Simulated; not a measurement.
A set of 12 reactions (ligand exchange), with CCSD(T)/CBS values in kJ/mol:

| reaction | ΔE |
| --- | --- |
| `C=C[Si](O)(O)[SiH3]` + NH₃ → `C=C[Si](N)(O)[SiH3]` + H₂O | 43.6 |
| `FCO[SiH2]BCl` + `N=C=O` → `O=C=NBCl` + `FCO[SiH3]` | -127.2 |
| `[SiH3][InH2]` + `N=C=O` → `O=C=[N][InH2]` + SiH₄ | -58.1 |
| `[O]=[Mo](=[O])([OH])[OH]` + H–F → `[O]=[Mo](=[O])([OH])[F]` + H₂O | -23.8 |
| `C[O][Al]([F])[SH]` + CH₃OH → `C[O][Al]([F])[O]C` + H₂S | -11.0 |
| `C[Si](C)(F)[GaH2]` + H₂S → `C[Si](C)(F)S` + `[GaH3]` | -62.5 |
| `FC(F)[SiH3]` + `N=[CH][SnH3]` → `[SiH3]/N=[CH]\[SnH3]` + `FCF` | -68.3 |
| `[OH][W]([F])([F])([F])=[S]` + HCl → `[F][W]([F])([F])(=[S])[Cl]` + H₂O | -13.7 |
| `C[CH2][AlH][Br]` + H₂S → `[SH][AlH][Br]` + `CC` | -127.0 |
| `OC([SiH3])BF` + `CO[SiH](O)Br` → `CO[SiH](Br)O[SiH3]` + `OCBF` | -114.5 |
| `C=C[SiH2]O[SiH3]` + `C=CCO` → `C=CCO[SiH3]` + `C=C[SiH2]O` | 23.3 |
| `C#C[SiH2]S[SiH3]` + H₂S → `C#C[SiH2]S` + `[SiH3]S` | 11.8 |

Gas-phase electronic energies from the program, PBE0-D4/def2-TZVP geometries. CCSD(T)/CBS adds triple-zeta CCSD(T) − MP2 to the extrapolated MP2 energy (def2 sets, frozen cores). This one scheme is used for every species. Functionals use def2-TZVPP. def2 core potentials past Kr. For Br, Ga, In, Mo, Sn, W outer-core shells are correlated without core-valence functions, which leaves a few kJ/mol of doubt a bond. Scalar relativity is left out up to krypton. One conformer a species, not always the lowest.

Task: Give the mean, mean absolute and largest difference (level minus CCSD(T)/CBS, kJ/mol) for: PBE-D4, PBE0-D4, ωB97X-V, ωB97M-V, PBE, r2SCAN, PBE0, HF/def2-TZVPP, SCS-MP2/def2-TZVPP, CCSD(T)/def2-TZVPP, MP2/def2-QZVPP, SCS-MP2/def2-QZVPP, MP2/CBS(def2), CCSD/CBS(def2). (An estimate is asked.)

Result: The calculation gave: 
| level | mean | mean absolute | largest |
| --- | --- | --- | --- |
| PBE-D4 | 5.4 | 6.8 | 23.1 |
| PBE0-D4 | 3.3 | 4.0 | 18.4 |
| ωB97X-V | 1.1 | 3.5 | 11.3 |
| ωB97M-V | 0.8 | 4.0 | 7.4 |
| PBE | 5.2 | 8.2 | 23.2 |
| r2SCAN | 0.7 | 4.8 | 10.7 |
| PBE0 | 3.1 | 5.5 | 18.4 |
| HF/def2-TZVPP | -6.7 | 11.7 | -26.6 |
| SCS-MP2/def2-TZVPP | -3.8 | 4.3 | -11.0 |
| CCSD(T)/def2-TZVPP | 0.4 | 1.5 | 5.5 |
| MP2/def2-QZVPP | -4.1 | 4.6 | -13.1 |
| SCS-MP2/def2-QZVPP | -4.3 | 4.6 | -10.1 |
| MP2/CBS(def2) | -4.0 | 4.8 | -15.0 |
| CCSD/CBS(def2) | -0.4 | 1.5 | -4.6 |

The largest T1 diagnostic in the set is 0.025, for `[O]=[Mo](=[O])([OH])[OH]` (customary mark 0.02).

CCSD(T)/CBS is a level of theory with its own doubt, and the functionals carry their triple-zeta basis error, so these figures describe this set and don't rank the functionals.

Wall-clock times of runs on species here (2 to 15 atoms): PBE-D4/def2-TZVPP single point (42 runs), 0.2 to 19 s each on 2 to 4 threads, plus one NVIDIA H100 GPU for 4 of the runs; wB97X-V/def2-TZVPP single point (42 runs), 0.4 to 39 s each on 2 to 4 threads, plus one NVIDIA H100 GPU for 4 of the runs; MP2/def2-QZVPP single point (29 runs), 3.8 to 72 s each on 2 to 4 threads, plus one NVIDIA H100 GPU for 5 of the runs; PBE0-D4/def2-TZVP vibrational analysis (32 runs), 0.8 s to 5.4 min each on 2 to 4 threads, plus one NVIDIA H100 GPU for one of the runs. They ran on various AMD EPYC, Arm Neoverse and Intel Xeon processors (where recorded). Some hosts and some GPUs were shared with other jobs. The program was a development build.
